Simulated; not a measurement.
Reactions of CH$_{7}$ClGeSi, SMILES `[CH3][GeH2][SiH2]Cl`.

Calculated with an electronic-structure code (gas phase, PBE0-D4/def2-TZVP geometries, no zero-point term in ΔE). CBS: MP2 limit from def2 TZ/QZ plus the TZ coupled-cluster correction, frozen cores. This one scheme is used for every species. Functionals use def2-TZVPP. For Ge, Se outer-core shells are correlated without core-valence functions, which leaves a few kJ/mol of doubt a bond. Scalar relativity is left out up to krypton. One conformer a species, not always the lowest.

```json
{"reaction": "`[CH3][GeH2][SiH2]Cl` + `C=C[SiH](N)Cl` → `C=C[SiH](Cl)N[SiH2]Cl` + `[CH3][GeH3]`", "r2SCAN-D4 (eV)": "-0.50", "PBE-D4 (eV)": "-0.38", "CCSD(T)/CBS(def2) (eV)": "-0.54"}
{"reaction": "`[CH3][GeH2][SiH2]Cl` + `C[Si](C)(P)Cl` → `[CH3][GeH2][SiH2]P` + `C[Si](C)(Cl)Cl`", "r2SCAN-D4 (eV)": "-0.19", "PBE-D4 (eV)": "-0.18", "CCSD(T)/CBS(def2) (eV)": "-0.17"}
{"reaction": "`[CH3][GeH2][SiH2]Cl` + `CSSS` → `SS[SiH2]Cl` + `C[S][GeH2][CH3]`", "r2SCAN-D4 (eV)": "-0.93", "PBE-D4 (eV)": "-0.80", "CCSD(T)/CBS(def2) (eV)": "-1.04"}
{"reaction": "`[CH3][GeH2][SiH2]Cl` + `[CH3][GeH2][SeH]` → `[CH3][GeH2][Se]C` + `Cl[SiH2][GeH3]`", "r2SCAN-D4 (eV)": "0.39", "PBE-D4 (eV)": "0.36", "CCSD(T)/CBS(def2) (eV)": "0.39"}
{"reaction": "`[CH3][GeH2][SiH2]Cl` + `B[CH2][GeH3]` → `BC[SiH2]Cl` + `[CH3][GeH2][GeH3]`", "r2SCAN-D4 (eV)": "-0.33", "PBE-D4 (eV)": "-0.28", "CCSD(T)/CBS(def2) (eV)": "-0.29"}
{"reaction": "`[CH3][GeH2][SiH2]Cl` + `BN` → `BN[SiH2]Cl` + `[CH3][GeH3]`", "r2SCAN-D4 (eV)": "-0.32", "PBE-D4 (eV)": "-0.19", "CCSD(T)/CBS(def2) (eV)": "-0.38"}
{"reaction": "`[CH3][GeH2][SiH2]Cl` + `NCS` → `NC(S)[SiH2]Cl` + `[CH3][GeH3]`", "r2SCAN-D4 (eV)": "0.17", "PBE-D4 (eV)": "0.21", "CCSD(T)/CBS(def2) (eV)": "0.17"}
{"reaction": "`[CH3][GeH2][SiH2]Cl` + `BO[SiH2]F` → `B[O][GeH2][CH3]` + `F[SiH2][SiH2]Cl`", "r2SCAN-D4 (eV)": "1.00", "PBE-D4 (eV)": "0.90", "CCSD(T)/CBS(def2) (eV)": "1.04"}
{"reaction": "`[CH3][GeH2][SiH2]Cl` + `O[Si](O)(Cl)Cl` → `O[Si](O)(Cl)[SiH2]Cl` + `[CH3][GeH2][Cl]`", "r2SCAN-D4 (eV)": "0.44", "PBE-D4 (eV)": "0.38", "CCSD(T)/CBS(def2) (eV)": "0.45"}
{"reaction": "`[CH3][GeH2][SiH2]Cl` + `C[SiH2]N` → `N[SiH2]C[SiH2]Cl` + `[CH3][GeH3]`", "r2SCAN-D4 (eV)": "0.04", "PBE-D4 (eV)": "0.11", "CCSD(T)/CBS(def2) (eV)": "0.02"}
```

Largest T1 diagnostic: 0.014, for `CSSS`.

Wall times of runs on species here (6 to 14 atoms): PBE-D4/def2-TZVPP single point (28 runs), 0.7 to 17 s each on 2 to 4 threads, plus one NVIDIA H100 GPU for 2 of the runs; r2SCAN-D4/def2-TZVPP single point (28 runs), 1.1 to 25 s each on 2 to 4 threads, plus one NVIDIA H100 GPU for 2 of the runs; PBE0-D4/def2-TZVP relaxation (28 runs), 3.3 s to 2 min each on 2 to 4 threads, plus one NVIDIA H100 GPU for 2 of the runs; PBE0-D4/def2-TZVP vibrational analysis (21 runs), 9 s to 7.1 min each on 2 to 4 threads. They ran on various AMD EPYC, Arm Neoverse and Intel Xeon processors (where recorded). Some hosts and some GPUs were shared with other jobs. The program was a development build.
